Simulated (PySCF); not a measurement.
# `CS(=O)(=O)C(F)(F)F` (C2H3F3O2S): gas-phase deprotonation enthalpies at several levels

Optimised structure (Å), atoms numbered from 1:
```
C    -1.2717   -0.2070   -0.6868
S    -0.2085   -0.3651    0.7291
O    -0.7061    0.4762    1.8094
O     0.1229   -1.7686    0.9353
C     1.3613    0.4633    0.1071
F     2.2599    0.4422    1.0652
F     1.0971    1.7166   -0.2337
F     1.8229   -0.1811   -0.9547
H    -1.4339    0.8573   -0.8969
H    -2.2138   -0.6896   -0.3912
H    -0.8203   -0.7350   -1.5359
```

All levels share the PBE0-D3(BJ)/ma-def2-SVP structures and the PBE0-D3(BJ)/ma-def2-SVP thermal terms; only the single-point energies (PySCF) change. Values are gas-phase deprotonation enthalpies (298 K, kJ/mol).

Measured (NIST Chemistry WebBook): deprotonation enthalpy (ΔH) 1452 kJ/mol.

```jsonl
{"level": "ωB97X-D3(BJ)/ma-def2-TZVP", "C1": "1464", "time": "–"}
{"level": "LDA/def2-SVP", "C1": "1465", "time": "25 s"}
{"level": "HF/aug-cc-pVDZ", "C1": "1478", "time": "7.1 s"}
```

Times are wall times for all single points of a level on 1 thread of AMD EPYC 7R13, a shared host; the dash marks the run that also made the structures. LDA ran on a slower path of this set-up, which computes the density-fitting integrals anew in every SCF cycle while the other levels store them. So the times needn't show the usual order of cost, and those levels read slower than they are.

Hartree-Fock leaves out electron correlation, so its deprotonation energies can be off by tens of kJ/mol.

The spread: 14 kJ/mol, from 1464 to 1478.

Bases without diffuse functions serve anions poorly.
